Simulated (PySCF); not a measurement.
## Spinor energies of Mt⁸⁵⁺ (meitnerium, charge +85)

Start: [Ar] 3d6; 3d3/2 filled at m_j = -3/2, -1/2, +1/2, +3/2; 3d5/2 filled at m_j = +3/2, +5/2. Calculated with PySCF 2.14 in an uncontracted even-tempered set (14 s from 37 bohr⁻², ratio 2.8; 13 p from 48 bohr⁻², ratio 2.8; 8 d from 48 bohr⁻², ratio 2.8; 3 f from 160 bohr⁻², ratio 3): generalised Hartree-Fock with the X2C-1e Hamiltonian and a Gaussian nucleus; one run each with spin-orbit coupling (SO) switched off, then screened by Boettger's factors.

| spinor shell | electrons | ε, spin-free (eV) | ε, screened SO (eV) | weight of nominal j (screened SO) | rms radius, screened SO (bohr) |
| --- | --- | --- | --- | --- | --- |
| 1s1/2 | 2 | -186015.6 | -185756.9 | 1.000 | 0.0114 |
| 2s1/2 | 2 | -43208.5 | -43119.6 | 1.000 | 0.0465 |
| 2p1/2 | 2 | -34929.0 | -42121.1 | 1.000 | 0.0381 |
| 3s1/2 | 2 | -16213.7 | -16186.8 | 1.000 | 0.117 |
| 3p1/2 | 2 | -13897.3 | -15776.4 | 1.000 | 0.110 |
| 3p3/2 | 4 | -13897.3 | -13300.7 | 1.000 | 0.132 |
| 3d3/2 | 4 | -12524.0 | -12772.3 | 1.000 | 0.111 |
| 3d5/2 | 2 | -12524.0 | -12327.0 | 1.000 | 0.116 |

(1) Where does 2p3/2 lie, and what is the 2p spin-orbit splitting (screened SO)?

```tsv
quantity	spin-free	screened SO
E (hartree)	-34935.49279	-35241.57152
M_J	4	4
⟨J²⟩	20.000	20.001
⟨L²⟩	6.000	14.425
⟨S²⟩	6.000	2.884
```

Each row is a mean over spinors that exchange with the open shell spreads, by up to 59.356 eV (3p3/2).

Breit and QED terms are absent; they matter most for the inner s and p1/2 levels.

Densities and radii are taken from the X2C orbitals without a picture-change correction, which distorts them close to the nucleus.

Without spin-orbit coupling the j labels of p, d and f shells carry no meaning; the spin-free column gives the mean over the occupied spinors of each nl shell.

## Answers

(1) At -32757.2 eV, 9363.8 eV above 2p1/2.

Timing: of two timed runs behind this, the shorter took 7.5 s of wall time and the longer 16 s, on one thread of Arm Neoverse N1. The hosts were shared with other jobs, which can slow a run. Work shared with other runs, such as the integrals, isn't counted.
